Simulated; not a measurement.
CH₈InNO₃ (`C[NH2+][In-]([OH])([OH])[OH]`), relaxed with RKS PBE0-D4/def2-TZVP from a PBE-D4/def2-SVP geometry. The force threshold is 0.005 eV/Å; the program also tests the step.

The species carries charge 0 and has multiplicity 1. In takes the def2 core potential.

Start:

```xyz
14

C     0.203   -0.302   -1.862
N     0.846   -0.706   -0.596
In   -0.324    0.309    1.164
O    -2.075   -0.685    0.818
O     0.853   -0.185    2.756
O    -0.104    2.149    0.280
H     0.758   -0.639   -2.763
H     0.116    0.803   -1.852
H    -0.821   -0.723   -1.882
H     1.824   -0.387   -0.553
H     0.862   -1.728   -0.484
H    -2.360   -1.107    1.651
H     1.210    0.648    3.122
H    -0.989    2.555    0.201
```

(1) By how much does the energy fall, and how many steps does the optimiser take? (Estimate.)

(2) Which bonds change most? (Estimate.)

(3) Give the relaxed structure. (An estimate is asked.)

## Answers

(1) Computed: 0.13 eV, in 46 steps, 9 of them rejected.

(2) Computed: In3–O6 from 2.054 to 2.002 Å; N2–In3 from 2.344 to 2.294 Å; In3–O4 from 2.042 to 2.003 Å; In3–O5 from 2.041 to 2.005 Å.

(3) The calculation gave: 
```xyz
14

C     0.127   -0.741   -1.829
N     0.905   -0.312   -0.659
In   -0.333    0.472    1.107
O    -2.122   -0.247    0.566
O     0.703   -0.536    2.496
O     0.065    2.413    0.818
H     0.755   -1.190   -2.602
H    -0.389    0.123   -2.247
H    -0.633   -1.452   -1.510
H     1.551    0.430   -0.907
H     1.457   -1.075   -0.281
H    -2.470   -0.863    1.214
H     1.115    0.043    3.141
H    -0.730    2.935    0.693
```

Wall times of runs on this molecule (14 atoms): PBE0-D4/def2-SVP single point, 2.2 s; PBE0-D4/def2-TZVP relaxation, 4.9 min; PBE0-D4/def2-TZVP vibrational analysis, 7.3 min. They ran on 4 threads of Arm Neoverse V1. The hosts were shared, and the program was a development build.
